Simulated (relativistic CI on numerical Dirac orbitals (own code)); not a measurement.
**Sensitivity of the levels of Bk²¹⁺ to α and to the nuclear radius**

These numbers are calculated, not measured: Dirac-Coulomb-Breit CI, orbitals from a KLI potential per configuration, derivatives by finite differences, unscaled Slater integrals, QED left out (own radial code, finite nucleus).

Configurations in the expansion (outside the closed core [Kr] 4d10 4f14): 5s²5p⁶5d⁸, 5s²5p⁶5d⁷5f, 5s²5p⁵5d⁹, 5s²5p⁶5d⁷6s, 5s²5p⁴5d¹⁰, 5s5p⁶5d⁹, 5s²5p⁶5d⁷6p, 5s²5p⁶5d⁶6s². Levels of other configurations are missing.

With x = (α/α₀)² − 1 an excitation energy changes as ω = ω₀ + qx; K = 2q/ω₀ is the relative enhancement. Terms are leading LS components, so labels can repeat. The field-shift factor is F = δν/δ⟨r²⟩ for the transition from the lowest level.

Lowest level 5s²5p⁶5d⁸ ³F4.

| Level | ω₀ (cm⁻¹) | q (cm⁻¹) | F (GHz/fm²) |
| --- | --- | --- | --- |
| 5s²5p⁶5d⁸ ¹D2 | 15896 | -1009 | 0.97 |
| 5s²5p⁶5d⁸ ³P0 | 52208 | 3032 | 3.56 |
| 5s²5p⁶5d⁸ ³F3 | 105547 | 110200 | 17.2 |
| 5s²5p⁶5d⁸ ³P2 | 123266 | 111100 | 18.6 |
| 5s²5p⁶5d⁸ ³P1 | 131642 | 110500 | 19.9 |
| 5s²5p⁶5d⁸ ¹G4 | 137350 | 108300 | 18.9 |
| 5s²5p⁶5d⁸ ³F2 | 225672 | 221100 | 34.6 |
| 5s²5p⁶5d⁸ ¹S0 | 273574 | 220000 | 36.3 |
| 5s²5p⁶5d⁷6s ⁵F5 | 984564 | -552800 | 2070 |
| 5s²5p⁶5d⁷6s ³F4 | 1001248 | -543000 | 2030 |
| 5s²5p⁶5d⁷6s ³P2 | 1014970 | -550700 | 2060 |
| 5s²5p⁶5d⁷6s ³D1 | 1021168 | -546300 | 2040 |
| 5s²5p⁵5d⁹ ¹D°2 | 1023416 | 127400 | 75.8 |
| 5s²5p⁵5d⁹ ³F°4 | 1025906 | 138200 | 75.5 |
| 5s²5p⁶5d⁷6s ³D3 | 1026540 | -546700 | 2060 |
| 5s²5p⁵5d⁹ ³D°3 | 1028645 | 100400 | 75.7 |
| 5s²5p⁶5d⁷6s ¹D2 | 1036381 | -540300 | 2040 |
| 5s²5p⁶5d⁷5f ³G°4 | 1055132 | -7345 | 75.3 |
| 5s²5p⁶5d⁷5f ⁵G°5 | 1055983 | -5188 | 76.3 |
| 5s²5p⁶5d⁷5f ³P°2 | 1064652 | -10260 | 76.4 |
| 5s²5p⁶5d⁷5f ⁵G°6 | 1065731 | 680.2 | 78.1 |
| 5s²5p⁶5d⁷5f ³D°1 | 1068462 | 51830 | 76.4 |
| 5s²5p⁶5d⁷5f ³F°3 | 1072425 | 7940 | 77.6 |

At this charge energies of transitions that change n are usually good to better than 1 %, and those within a shell (Δn = 0) to a few per cent. Terms inside the open d or f shell come out 10 to 20 % too wide with unscaled integrals.

**Question.** Which transition from the lowest level has the largest |K|?

**Answer.** 5s²5p⁶5d⁸ ³F3 at 105547 cm⁻¹, K = 2.09.
